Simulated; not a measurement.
Problem. These are the eigenvalues of the occupied orbitals of an atom or ion with whole-number occupations (hartree). Method: scalar-relativistic Kohn-Sham, PBE, spin-unpolarised, spherical densities, finite nucleus; Fermi nuclear charge, rms radius of each element as measured or else 0.836 A^(1/3) + 0.57 fm; computed with a radial shooting solver on a logarithmic mesh with Libxc functionals.

| orbital | eigenvalue |
|---|---|
| 1s | -3640.420 |
| 2s | -678.0995 |
| 2p | -578.0898 |
| 3s | -179.8739 |
| 3p | -151.5664 |
| 3d | -124.4340 |
| 4s | -56.24546 |
| 4p | -46.92134 |
| 4d | -36.67303 |
| 4f | -25.50189 |
| 5s | -23.67524 |
| 5p | -20.53085 |

Which element is it, and in what charge state? The configuration may be excited.

Solution. Z = 86, radon, charge +21: Rn21+ in [Kr] 4d10 4f14 5s2 5p3. The list shows which subshells hold electrons but not how many an open one holds; the 1s level, -3640.4 hartree, gives Z - s = 85.3 by -(Z - s)^2/2, which with screening and relativity narrows Z to a few neighbours, and the depths of the outer levels then fix element, charge and occupations together.

Timing: the run behind this took 0.18 s (wall time) on one thread (processor not recorded).
